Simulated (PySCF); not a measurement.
**Computed structure and properties of ReO3(CN)**

System: ReO3(CN) (singlet); start: template (C3v). Method: PySCF 2.14.0, RKS PBE0, Re def2-SVP with ECP60, O def2-SVP, C def2-SVP, N def2-SVP; non-relativistic Hamiltonian with scalar-relativistic core potentials where named; density fitting; no spin-orbit coupling.

Input of the relaxation:

```python
mol = gto.M(atom='''
Re     0.09974    -0.09974     0.09974
O      0.95424     0.75476     0.95424
O     -0.75476    -0.95424     0.95424
O      0.95424    -0.95424    -0.75476
C     -1.06306     1.06306    -1.06306
N     -1.73856     1.73856    -1.73856''',
    basis={'Re': 'def2-SVP', 'O': 'def2-SVP', 'C': 'def2-SVP', 'N': 'def2-SVP'},
    ecp={'Re': 'def2-SVP'},
    charge=0, spin=0)
mf = dft.RKS(mol, xc='PBE0')
mf.grids.atom_grid = (50, 194)
mf = mf.density_fit()  # fitting sets: Re def2-universal-JKFIT, O def2-universal-JKFIT, C def2-universal-JKFIT, N def2-universal-JKFIT
mf.conv_tol = 1e-08; mf.max_cycle = 55
mf.kernel(dm0)  # dm0: converged density of the start geometry
# quasi-Newton relaxation in Cartesian coordinates to a largest gradient under 0.00045 Eh/bohr, steps kept in the point group
```

Run from Python with OMP_NUM_THREADS=2; the lines above give its settings. Where DIIS fails, smearing, a level shift and second-order steps follow.
It took 110 s on 2 threads of AMD EPYC (Zen 3), on a shared host, from the converged density of the start.

Course of the relaxation:

| step | energy above end (eV) | largest force component within the symmetry (eV/Å) |
| --- | --- | --- |
| 0 | 6.5443 | 14.534 |
| 1 | 0.4497 | 4.186 |
| 2 | 0.0508 | 1.455 |
| 3 | 0.0205 | 1.374 |
| 4 | 0.0012 | 0.069 |
| 5 | 0.0002 | 0.033 |
| 6 | 0.0000 | 0.011 |
| 7 | 0.0000 | 0.005 |

Relaxed geometry (C3v):

```xyz
6

Re    0.0979   -0.0979    0.0979
O     1.0552    0.9146    1.0552
O    -0.9146   -1.0552    1.0552
O     1.0552   -1.0552   -0.9146
C    -1.0854    1.0854   -1.0854
N    -1.7564    1.7564   -1.7564
```

| contact | Å |
| --- | --- |
| Re1–O2 (O) | 1.691 |
| Re1–O3 (O) | 1.691 |
| Re1–O4 (O) | 1.691 |
| Re1–C5 (CN) | 2.049 |

On the finer grid (75, 302):

* HOMO: -10.73 eV
* LUMO: -4.33 eV
* Dipole about the centre of mass: 0.72 D
* Set of Mulliken populations of Re1 outside the core potential: s 2.45, p 6.34, d 4.68, f 0.22
* D3(BJ) dispersion energy (not in the energies): -0.144 eV

```
atom  Mulliken (e)  Löwdin (e)  spin (e)
 Re1          1.30        0.39      0.00
  O2         -0.31       -0.09      0.00
  O3         -0.31       -0.09      0.00
  O4         -0.31       -0.09      0.00
  C5         -0.35       -0.17      0.00
  N6         -0.04        0.04      0.00
```

On the grid (50, 194), as all that follows. Harmonic modes: a minimum; lowest 133 cm⁻¹ (negative: unstable), highest 2325 cm⁻¹, zero-point energy 0.486 eV.

Rigid scan of O along the line from its metal:

distance to O2 (Å), energy (eV) and a bar:
```
     1.39      4.697 #################
     1.49      1.712 ######
     1.59      0.354 #
     1.69      0.000 
     1.79      0.247 #
     1.89      0.835 ###
     2.09      2.436 #########
     2.39      4.846 #################
     2.79      7.148 #########################
     3.29      8.526 ##############################
```

Taking off one CN (charge -1, singlet; the rest: singlet) in vacuum, both parts rigid, costs 11.84 eV; the small basis without counterpoise inflates it. Most of it is the attraction of opposite charges; other ways to part are cheaper, and one spin state was tried for the rest.

Rigid scan of CN along the line from its metal:

distance to C5 (Å), energy (eV) and a bar:
```
     1.75      1.355 #########
     1.85      0.516 ###
     1.95      0.111 #
     2.05      0.000 
     2.15      0.084 #
     2.25      0.295 ##
     2.45      0.922 ######
     2.75      2.009 ##############
     3.15      3.302 ######################
     3.65      4.455 ##############################
```

One start shape was tried, so this needn't be the lowest isomer.
